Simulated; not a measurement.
The numbers below are computed, except where a source is named.
Problem. Isoelectronic series with 72 electrons, all held in the configuration [Xe] 4f14 5d4, which need not be the ground one along the series. Level of theory: Dirac Kohn-Sham, BLYP, spin-unpolarised, spherical densities, finite nucleus; open shells fill j = l - 1/2 first; Fermi nuclear charge, rms radius of each element as measured or else 0.836 A^(1/3) + 0.57 fm (a radial shooting solver on a logarithmic mesh with Libxc functionals). Total energies (hartree) and mean radii <r> (bohr) (* marks an orbital that is empty in some or all of the ions):

ion    E (hartree)  5f7/2*  5f5/2*  5d5/2*   5d3/2   5p3/2   5p1/2
Lr31+  -37318.4267  0.6590  0.6522  0.6190  0.6029  0.5822  0.5206
Db33+  -39239.6584  0.6292  0.6225  0.5955  0.5796  0.5619  0.4999
Bh35+  -41234.3721  0.6022  0.5956  0.5738  0.5580  0.5430  0.4805
Mt37+  -43305.6318  0.5777  0.5711  0.5538  0.5380  0.5252  0.4621
Mc43+  -50028.6571  0.5157  0.5091  0.5015  0.4858  0.4783  0.4126
Ts45+  -52457.1924  0.4981  0.4915  0.4863  0.4706  0.4645  0.3976

Estimate the row of Rg39+.

Solution. E (hartree) -45458.5324; 5f7/2* 0.5553; 5f5/2* 0.5487; 5d5/2* 0.5351; 5d3/2 0.5194; 5p3/2 0.5086; 5p1/2 0.4448.

Run times: 7 timed runs behind this needed 0.15 to 0.17 s of wall time each (median 0.16 s), on one thread (processor not recorded).
